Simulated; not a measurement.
Calculated with an electronic-structure code (gas phase, PBE0-D4/def2-TZVP geometries, no zero-point term in ΔE). CBS: MP2 limit from def2 TZ/QZ plus the TZ coupled-cluster correction, frozen cores. This one scheme is used for every species. DFT in def2-TZVPP. For Se outer-core shells are correlated without core-valence functions, which leaves a few kJ/mol of doubt a bond. Scalar relativity is left out up to krypton. Each species was taken in one conformer, which may not be the lowest.

`O=CCC1CO1` + H₂Se → `[SeH]C1CO1` + acetaldehyde  (substitution at a C–C bond)

```
  level  ΔE (kJ/mol)
PBE0-D4         17.4
r2SCAN0         19.1
```

What does CCSD(T)/CBS give? (Best estimate.)

Computed: +18.7 kJ/mol. The listed levels differ from it by -1.3, 0.4 kJ/mol.

Largest T1 diagnostic among the species: 0.014.

At CCSD(T), def2-SVP lies +17.8 kJ/mol from the extrapolated value and def2-TZVPP +0.2 kJ/mol. In def2-TZVPP, CCSD(T) changes the Hartree–Fock value by −5.4 kJ/mol (the triples alone add −1.8 kJ/mol) and MP2 changes it by −9.0 kJ/mol. From BLYP to BHLYP (50 % exact exchange), in def2-TZVPP and without D4, ΔE moves by +12.3 kJ/mol.

CCSD(T)/CBS has its own doubt, a few kJ/mol and more with outer-core shells, so smaller differences from it don't rank the levels.

Wall times of runs on species here (3 to 12 atoms): PBE0-D4/def2-TZVPP single point (4 runs), 0.56 to 2 s each; PBE0-D4/def2-TZVP vibrational analysis (4 runs), 4.5 s to 2.1 min each. They ran on 2 to 4 threads of various AMD EPYC, Arm Neoverse and Intel Xeon processors. The hosts were shared with other jobs. The program was a development build.
